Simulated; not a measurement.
Relaxation of B2Br4 (start arrangement: direct bond, ends eclipsed). Method: PBE0-D3(BJ)/def2-TZVP, restricted.

Input:
```yaml
crystal:
  periodic: [false, false, false]
  atoms:
    - { symbol: B, position_ang: [0.0, 0.0, -0.84] }
    - { symbol: B, position_ang: [0.0, 0.0, 0.84] }
    - { symbol: Br, position_ang: [1.7667, 0.0, -1.86] }
    - { symbol: Br, position_ang: [-1.7667, 0.0, -1.86] }
    - { symbol: Br, position_ang: [1.7667, 0.0, 1.86] }
    - { symbol: Br, position_ang: [-1.7667, 0.0, 1.86] }
basis:
  gaussian: { orbitals: def2-TZVP }
hamiltonian:
  xc: pbe0
  dispersion: d3bj
magnetization:
  spin_polarized: false
relax:
  f_tol: 0.004
  max_steps: 150
  escape_saddle: false
```

Output:

```
[...]
integrals: 0.31 GiB planned
1990 factors; their error is unknown
mean field: 2.90 GiB planned
mean field evaluation 1: about -281504.3344 eV, gradient 1.8e1 eV
mean field evaluation 2: about -281503.3217 eV, gradient 2.5e1 eV
mean field evaluation 4: about -281505.0515 eV, gradient 5.4e-1 eV
mean field evaluation 8: about -281506.7915 eV, gradient 1.8e-1 eV
mean field evaluation 16: about -281506.7916 eV, gradient 3.3e-5 eV
mean field -281506.79160859 eV, -10345.1837794592 hartree, gradient 3.3e-5 eV, S^2 0.000000; 0 other end points of the search recorded, 0 dependent functions left out
the calculation of the forces begins
reference -281506.79163869 eV, -10345.1837805651 hartree; 75, 75 occupied and 179, 179 virtual orbitals, 1990 factors
relax step   1: F+E_penalty+E_count = -281507.05108954 eV  Δ(F+E_penalty+E_count) = +0.000e0 eV  max|allowed force component| = 2.332e0 eV/Å  Δτ_max = 0.0000 Å  (29 SCF iters, accepted)
these checks for a lower state are left out or cut short: starts, cluster_reference, orbital_swaps, neighbouring_geometries, increment
integrals: 0.31 GiB planned
1990 factors; their error is unknown
mean field: 2.93 GiB planned
mean field -281507.46734191 eV, -10345.2086122007 hartree, gradient 1.0e-5 eV, S^2 0.000000; 0 other end points of the search recorded, 0 dependent functions left out
the calculation of the forces begins
reference -281507.46737134 eV, -10345.2086132819 hartree; 75, 75 occupied and 179, 179 virtual orbitals, 1990 factors
relax step   2: F+E_penalty+E_count = -281507.73532050 eV  Δ(F+E_penalty+E_count) = -6.842e-1 eV  max|allowed force component| = 7.845e-1 eV/Å  Δτ_max = 0.1704 Å  (38 SCF iters, accepted)
these checks for a lower state are left out or cut short: starts, cluster_reference, orbital_swaps, neighbouring_geometries, increment
integrals: 0.31 GiB planned
1990 factors; their error is unknown
mean field: 2.94 GiB planned
mean field evaluation 32: about -281507.5189 eV, gradient 1.8e-5 eV
mean field -281507.51890113 eV, -10345.2105069668 hartree, gradient 1.8e-5 eV, S^2 0.000000; 0 other end points of the search recorded, 0 dependent functions left out
the calculation of the forces begins
reference -281507.51893043 eV, -10345.2105080437 hartree; 75, 75 occupied and 179, 179 virtual orbitals, 1990 factors
relax step   3: F+E_penalty+E_count = -281507.79174484 eV  Δ(F+E_penalty+E_count) = -5.642e-2 eV  max|allowed force component| = 2.160e-1 eV/Å  Δτ_max = 0.0839 Å  (32 SCF iters, accepted)
these checks for a lower state are left out or cut short: starts, cluster_reference, orbital_swaps, neighbouring_geometries, increment
integrals: 0.31 GiB planned
1990 factors; their error is unknown
mean field: 2.93 GiB planned
mean field -281507.52138171 eV, -10345.2105981265 hartree, gradient 9.7e-6 eV, S^2 0.000000; 0 other end points of the search recorded, 0 dependent functions left out
the calculation of the forces begins
reference -281507.52141104 eV, -10345.2105992043 hartree; 75, 75 occupied and 179, 179 virtual orbitals, 1990 factors
relax step   4: F+E_penalty+E_count = -281507.79352307 eV  Δ(F+E_penalty+E_count) = -1.778e-3 eV  max|allowed force component| = 4.610e-2 eV/Å  Δτ_max = 0.0087 Å  (33 SCF iters, accepted)
these checks for a lower state are left out or cut short: starts, cluster_reference, orbital_swaps, neighbouring_geometries, increment
integrals: 0.31 GiB planned
1990 factors; their error is unknown
mean field: 2.93 GiB planned
mean field -281507.52150228 eV, -10345.2106025573 hartree, gradient 9.7e-6 eV, S^2 0.000000; 0 other end points of the search recorded, 0 dependent functions left out
the calculation of the forces begins
reference -281507.52153161 eV, -10345.2106036351 hartree; 75, 75 occupied and 179, 179 virtual orbitals, 1990 factors
relax step   5: F+E_penalty+E_count = -281507.79357600 eV  Δ(F+E_penalty+E_count) = -5.293e-5 eV  max|allowed force component| = 4.998e-4 eV/Å  Δτ_max = 0.0012 Å  (34 SCF iters, accepted)
integrals: 0.31 GiB planned
1990 factors; their error is unknown
mean field: 2.93 GiB planned
mean field evaluation 64: about -281507.5215 eV, gradient 1.0e-1 eV
mean field -281507.52150228 eV, -10345.2106025573 hartree, gradient 9.7e-6 eV, S^2 0.000000; 1 other end points of the search recorded, 0 dependent functions left out
the calculation of the forces begins
reference -281507.52153161 eV, -10345.2106036351 hartree; 75, 75 occupied and 179, 179 virtual orbitals, 1990 factors
Total energy: -281507.79360533 eV, -10345.2206021600 hartree
Atom 0 at     0.000000     0.000000    -0.854760 Å, force     0.000000    -0.000000    -0.000500 eV/Å
Atom 1 at     0.000000    -0.000000     0.854760 Å, force    -0.000000     0.000000     0.000500 eV/Å
Atom 2 at     1.631665    -0.000000    -1.824351 Å, force     0.000405    -0.000000    -0.000064 eV/Å
Atom 3 at    -1.631665     0.000000    -1.824351 Å, force    -0.000405     0.000000    -0.000064 eV/Å
Atom 4 at     1.631665     0.000000     1.824351 Å, force     0.000405    -0.000000     0.000064 eV/Å
Atom 5 at    -1.631665    -0.000000     1.824351 Å, force    -0.000405    -0.000000     0.000064 eV/Å
Dipole moment:     0.000000     0.000000    -0.000000 e Å
```

Vibrations at the relaxed geometry, end of the output:

```
the calculation of the forces begins
reference -281507.52156055 eV, -10345.2106046989 hartree; 75, 75 occupied and 179, 179 virtual orbitals, 1990 factors
WARN: phonons: modes at or below zero, which the zero-point energy, F, S and C_V leave out: 1, the lowest at -20.78 cm⁻¹ …
Total energy: -281507.79360533 eV, -10345.2206021600 hartree
Atom 0 at     0.000000     0.000000    -0.854760 Å, force     0.000000    -0.000000    -0.000501 eV/Å
Atom 1 at     0.000000     0.000000     0.854760 Å, force    -0.000000     0.000000     0.000501 eV/Å
Atom 2 at     1.631665     0.000000    -1.824351 Å, force     0.000405    -0.000000    -0.000064 eV/Å
Atom 3 at    -1.631665     0.000000    -1.824351 Å, force    -0.000405     0.000000    -0.000064 eV/Å
Atom 4 at     1.631665     0.000000     1.824351 Å, force     0.000405    -0.000000     0.000064 eV/Å
Atom 5 at    -1.631665     0.000000     1.824351 Å, force    -0.000405    -0.000000     0.000064 eV/Å
Dipole moment:     0.000000    -0.000000    -0.000000 e Å
Vibrations: -20.78 80.55 117.26 163.12 181.60 223.66 249.62 510.00 613.67 821.50 860.30 1062.95 cm⁻¹, zero-point energy 0.302784 eV
```

Outcome: the network of the start is kept, and the end is planar, 5 bonds (2 B with 3 neighbours, 4 Br with 1 neighbour), SMILES BrB(Br)B(Br)Br; not proven a minimum (small imaginary modes left: 21i cm⁻¹). Another start of this set ends 3.60 kcal/mol lower at this level (three-dimensional, 5 bonds (2 B with 3 neighbours, 4 Br with 1 neighbour); that end against this one: another conformation, Br–B–B–Br torsions 90° against 0/180°; D2d). Bonds are judged by distance (1.2 times the sum of covalent radii, 1.32 for bridging hydrogen, 1.5 where pieces are held stiffly; atoms across a flat four-ring of two O, N, S or halogen bridges, and doubly bridged s-block atoms, are not joined).
